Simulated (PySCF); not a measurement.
## Finite-field polarisability of O²⁺ (oxygen, charge +2)

[He] 2s2 2p2, high-spin 3P determinant. Calculation: PySCF 2.14, in def2-QZVPPD; no relativity, point nucleus. Frozen: 1s2. Energy changes in a uniform field (μhartree):

| axis | F (au) | HF | MP2 | CCSD | CCSD(T) |
| --- | --- | --- | --- | --- | --- |
| x | 0.01 | -95.956 | -87.747 | -87.549 | -87.529 |
| x | 0.02 | -383.800 | -351.029 | -350.219 | -350.137 |
| y | 0.011 | -105.385 | -100.232 | -98.741 | -98.684 |
| y | 0.022 | -421.518 | -400.931 | -394.958 | -394.731 |

By symmetry the remaining axis equals y.

Problem. Derive α along x at CCSD(T) from the two fields.

Solution. With ΔE = −αF²/2 − γF⁴/24, α = −(16 ΔE(F) − ΔE(2F))/(6F²) = 1.751 bohr³.

Problem. And the mean polarisability at each level?

Solution. The components xx, yy, zz at CCSD(T) are 1.751, 1.631, 1.631, the third axis being equal by symmetry to one of the two computed. Means: HF 1.801, MP2 1.689, CCSD 1.672, CCSD(T) 1.671 bohr³.
